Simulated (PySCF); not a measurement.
Computed magnetic data of one metal complex (SC-NEVPT2 in the d shell, PySCF, with spin-orbit coupling):

| T / K | χT / cm³ K mol⁻¹ | μeff / μB |
| --- | --- | --- |
| 2 | 1.038 | 2.88 |
| 5 | 1.040 | 2.88 |
| 10 | 1.042 | 2.89 |
| 20 | 1.046 | 2.89 |
| 30 | 1.050 | 2.90 |
| 50 | 1.059 | 2.91 |
| 75 | 1.070 | 2.92 |
| 100 | 1.080 | 2.94 |
| 150 | 1.102 | 2.97 |
| 200 | 1.123 | 3.00 |
| 250 | 1.144 | 3.02 |
| 300 | 1.164 | 3.05 |

Powder magnetisation at 2 K: 0.44 μB at 0.5 T, 0.79 μB at 1 T, 1.16 μB at 2 T, 1.31 μB at 3 T, 1.39 μB at 5 T, 1.42 μB at 7 T.

Which of these complexes, all computed at model or optimised geometries, gave the data?
A. [Rh(NCH)4]2+ (d7, square planar)
B. [MoO4]3- (d1, tetrahedral)
C. [CuI3]- (d9, trigonal planar)
D. Ti(CH3)3 (d1, trigonal pyramidal)

C. [CuI3]- (d9, trigonal planar) has NEVPT2: 2S+1 = 2, 3.05 μB at 300 K, 2.89 μB at 10 K, 1.42 μB at 7 T. The others: [Rh(NCH)4]2+ (d7, square planar) has NEVPT2: 2S+1 = 2, 2.34 μB at 300 K, 2.24 μB at 10 K, 1.28 μB at 7 T; [MoO4]3- (d1, tetrahedral) has NEVPT2: 2S+1 = 2, 1.65 μB at 300 K, 1.64 μB at 10 K, 0.93 μB at 7 T; Ti(CH3)3 (d1, trigonal pyramidal) has NEVPT2: 2S+1 = 2, 1.78 μB at 300 K, 1.66 μB at 10 K, 0.93 μB at 7 T.

The d shell alone is too small an active space for [CuI3]- (Cu(II) with such soft donors has much ligand-hole, Cu(I)-like character): its levels, fitted parameters, g values and moments show what this model gives and aren't sound predictions.

The d shell alone is too small an active space for [Rh(NCH)4]2+ (an active orbital has only 0.62 squared overlap with the free ion's shell): its levels, fitted parameters, g values and moments show what this model gives and aren't sound predictions.

The d shell alone is too small an active space for [MoO4]3- (an active orbital has only 0.56 squared overlap with the free ion's shell): its levels, fitted parameters, g values and moments show what this model gives and aren't sound predictions.

On [CuI3]-: The geometry is a model, and the complex may not exist in this form. Ligand-hole states mix strongly into such Cu(II) halides; the d shell alone makes them too ionic, overstates g shifts and moments and can put the wrong state lowest. The ground state is orbitally degenerate in this regular structure, which would distort (Jahn–Teller), so its moment is that of the undistorted model.

Timing: 4 timed runs behind this (inputs of 4 to 13 atoms) took 7.4 to 37 s of wall time each, on one thread of Arm Neoverse V1 or Arm Neoverse V2. The hosts were shared with other jobs.
